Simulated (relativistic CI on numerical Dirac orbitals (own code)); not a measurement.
## Np LXIX: q coefficients

Method of calculation: Dirac-Coulomb-Breit CI, orbitals from a KLI potential per configuration, derivatives by finite differences, unscaled Slater integrals, QED left out (own radial code, finite nucleus).

CI space (outside the closed core [Ne]): 3s2.3p6.3d7, 3s2.3p5.3d8, 3s2.3p4.3d9, 3s.3p6.3d8, 3p6.3d9, 3s.3p5.3d9, 3s2.3p6.3d6.4s, 3s2.3p6.3d6.4p. Levels of other configurations are missing.

With x = (α/α₀)² − 1 an excitation energy changes as ω = ω₀ + qx; K = 2q/ω₀ is the relative enhancement. Terms are leading LS components, so labels can repeat.

Lowest level 3s2.3p6.3d7 4F_9/2.

```csv
Level,ω₀ (cm⁻¹),q (cm⁻¹)
3s2.3p6.3d7 2P_3/2,146238,22270
3s2.3p6.3d7 2D_5/2,234347,34640
3s2.3p6.3d7 4F_7/2,1614362,1.709e+06
3s2.3p6.3d7 4F_9/2,1676641,1.687e+06
3s2.3p6.3d7 4P_3/2,1728476,1.723e+06
3s2.3p6.3d7 4P_5/2,1755535,1.723e+06
3s2.3p6.3d7 2P_1/2,1761970,1.716e+06
3s2.3p6.3d7 2H_11/2,1764771,1.676e+06
3s2.3p6.3d7 2F_7/2,1857384,1.707e+06
3s2.3p6.3d7 2F_5/2,1897872,1.705e+06
3s2.3p6.3d7 2D_3/2,2109450,1.729e+06
3s2.3p6.3d7 4F_5/2,3300256,3.411e+06
3s2.3p6.3d7 4P_3/2,3352384,3.423e+06
3s2.3p6.3d7 2H_9/2,3388736,3.386e+06
3s2.3p6.3d7 4P_1/2,3411629,3.419e+06
3s2.3p6.3d7 2G_7/2,3417136,3.388e+06
3s2.3p6.3d7 2D_5/2,3701519,3.422e+06
3s2.3p6.3d7 2D_3/2,5058528,5.121e+06
3s2.3p5.3d8 4G°_11/2,5403233,2.005e+06
3s2.3p5.3d8 2D°_5/2,5536193,2.023e+06
3s2.3p5.3d8 2F°_7/2,5550122,2.023e+06
3s2.3p5.3d8 4F°_9/2,5613093,2.013e+06
3s2.3p5.3d8 2P°_1/2,5753790,2.041e+06
```

At this charge energies of transitions that change n are usually good to better than 1 %, and those within a shell (Δn = 0) to a few per cent.

(1) Which transition from the lowest level has the largest |K|?

## Answers

(1) 3s2.3p6.3d7 4F_7/2 at 1614362 cm⁻¹, K = 2.12.
